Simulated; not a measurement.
Calculated with an electronic-structure code (gas phase, PBE0-D4/def2-TZVP geometries, no zero-point term in ΔE). CCSD(T)/CBS adds triple-zeta CCSD(T) − MP2 to the extrapolated MP2 energy (def2 sets, frozen cores). DFT in def2-TZVPP. B3LYP here is the variant with VWN-RPA as its local correlation; programs differ in this. Elements past krypton have def2 core potentials. For Te outer-core shells are correlated without core-valence functions, which leaves a few kJ/mol of doubt a bond. One conformer a species, not always the lowest.

`FCC[SiH3]` + `ClC[TeH]` → `[SiH3][Te]CCl` + `CCF`  (ligand exchange at the Si–C bond)

(1) Is it downhill or uphill in electronic energy at CCSD(T)/CBS, and by how much? (Estimate.)

(2) What do these levels give: revPBE-D4, r2SCAN-D4, PBE0-D4, B3LYP-D4, BHLYP-D4, MP2/def2-SVP? (Estimate.)

Largest T1 diagnostic among the species: 0.011.

## Answers

(1) Computed: Downhill: ΔE = -71.0 kJ/mol.

(2) The calculation gave: revPBE-D4 -71.4, r2SCAN-D4 -71.3, PBE0-D4 -73.7, B3LYP-D4 -69.6, BHLYP-D4 -71.2, MP2/def2-SVP -65.5 kJ/mol.

At CCSD(T), def2-SVP lies +9.4 kJ/mol from the extrapolated value and def2-TZVPP +6.0 kJ/mol. Leaving LDA and LC-ωPBE aside and taking each functional with its dispersion term where it has one, the values, not all of them listed here, spread over 10.0 kJ/mol, from HSE06-D4 to CAM-B3LYP-D4. LDA lies +6.7 kJ/mol from PBE without D4.

Wall-clock times of runs on species here (6 to 11 atoms): HSE06-D4/def2-TZVPP single point, 1.7 s on 2 threads; CCSD(T)/def2-TZVPP single point (4 runs), 9.5 s to 9.1 min each on 2 to 4 threads. The processor was Arm Neoverse V1 (where recorded). Some hosts were shared with other jobs. The program was a development build.
